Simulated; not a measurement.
Input (RI-MP2/def2-TZVPP):
A basis named .json is the Basis Set Exchange file of that set.

Input:
```yaml
crystal:
  periodic: [false, false, false]
  atoms:
    - {symbol: Be, position_ang: [-0.87992344, -0.51025829, -0.68985964]}
    - {symbol: C, position_ang: [0.30537839, 0.17708570, 0.23941654]}
    - {symbol: H, position_ang: [0.85331289, -0.61161243, 0.76365012]}
    - {symbol: H, position_ang: [-0.15481764, 0.85375314, 0.96566621]}
    - {symbol: H, position_ang: [0.98892816, 0.73637827, -0.40637702]}
basis:
  gaussian:
    orbitals: def2-TZVPP
    fitting: {mean_field: def2-universal-jkfit, correlation: def2-TZVPP-RIFIT.json}
total_charge: 1
magnetization: {spin_polarized: false}
correlation: {method: mp2, electrons: outside_noble_gas}
```

End of the output:

```
integrals: 0.02 GiB planned
180 factors; integrals over basis functions are off by at most 3.3e0 eV
215 factors; integrals over basis functions are off by at most 1.5e0 eV
mean field: 0.10 GiB planned
mean field evaluation 1: about -1462.5313 eV, gradient 4.8e1 eV
mean field evaluation 2: about -1466.3786 eV, gradient 2.3e1 eV
mean field evaluation 4: about -1467.6889 eV, gradient 3.6e-1 eV
mean field evaluation 8: about -1467.6901 eV, gradient 4.9e-7 eV
mean field -1467.69007162 eV, -53.9366152958 hartree, gradient 4.9e-7 eV, S^2 0.000000; 0 other end points of the search recorded, 0 dependent functions left out
2 core orbitals not correlated
reference -1467.69007162 eV, -53.9366152958 hartree; 4, 4 occupied and 86, 86 virtual orbitals, 215 factors
second order -5.52147284 eV of doubles, -0.00000000 eV of singles
Total energy: -1473.21154445 eV, -54.1395256799 hartree
```
